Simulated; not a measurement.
Relaxation path of [GeF4]+ (start shape: trigonal monopyramidal). Method: PBE-D3(BJ)/def2-TZVP, unrestricted.

```xyz
5

Ge     0.0000     0.0000    -0.3411
F      0.0000     0.0000     1.3645
F      1.7056     0.0000    -0.3411
F     -0.8528     1.4771    -0.3411
F     -0.8528    -1.4771    -0.3411
```
Charge +1, spin multiplicity 2.

Energy above the end point at the optimiser's evaluations (trial steps that it rejected included):

(evaluation, kcal/mol): (1, 16.67); (2, 4.52); (3, 0.81); (4, 0.16); (5, 0.10); (6, 0.01); (7, 0.00); (8, 0.00); (9, 0.00)

Distances along the way (Å):

```csv
evaluation,Ge1–F2,Ge1–F3,Ge1–F4
1,1.71,1.71,1.71
2,1.75,1.73,1.73
4,1.74,1.73,1.74
5,1.73,1.73,1.73
7,1.73,1.73,1.73
9,1.73,1.73,1.73
```

Outcome: the intended bonds are there, in a shape that is tetrahedral; minimum (D2d). <S²> = 0.75.
